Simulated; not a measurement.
Total energies of (LiCCH)2 ring (C4H2Li2) from the program at r2SCAN-D4/def2-TZVP, gas phase (1 Eh = 27.2114 eV = 2625.5 kJ/mol). The reference geometry is relaxed at PBE0-D4/def2-SVP.

```xyz
8

Li    0.796   -0.152   -0.903
C     1.062   -0.632    1.111
C     2.178   -1.123    1.304
Li   -0.794    0.158    0.903
C    -1.060    0.635   -1.112
C    -2.179    1.120   -1.304
H     3.143   -1.554    1.518
H    -3.146    1.548   -1.517
```

| state | geometry | energy (Eh) |
| --- | --- | --- |
| charge 0 singlet | reference | -168.54756 |
| charge 1 doublet | reference | -168.22348 |
| free Li atom (doublet) | – | -7.47953 |
| free C atom (triplet) | – | -37.83292 |
| free H atom (doublet) | – | -0.49993 |

Task: Work out the vertical ionisation energy to the doublet.

Result: E(charge 1 doublet) − E(charge 0 singlet) = -168.22348 − (-168.54756) = 0.32408 Eh = 8.82 eV. For comparison, −ε of the highest occupied level is 6.22 eV at this level, 2.60 eV less.

Task: What is the binding energy per atom against free atoms?

Result: Atoms: 2 × (-7.47953) + 4 × (-37.83292) + 2 × (-0.49993) = -167.29060 Eh. Binding: -167.29060 − (-168.54756) = 1.25696 Eh = 34.20 eV, or 4.28 eV for each of 8 atoms (no zero-point energy, no counterpoise term).

Run times: of two timed runs behind this (r2SCAN-D4/def2-TZVP single point; inputs of 8 atoms), the shorter needed 1.9 s of wall time and the longer 3.5 s, on 4 threads of Arm Neoverse V2. Launch command: `dft run in.yaml --threads 4 --pin off --events-out ev --progress --plain --max-ram 3916MiB`. The hosts were shared, and the program was a development build.
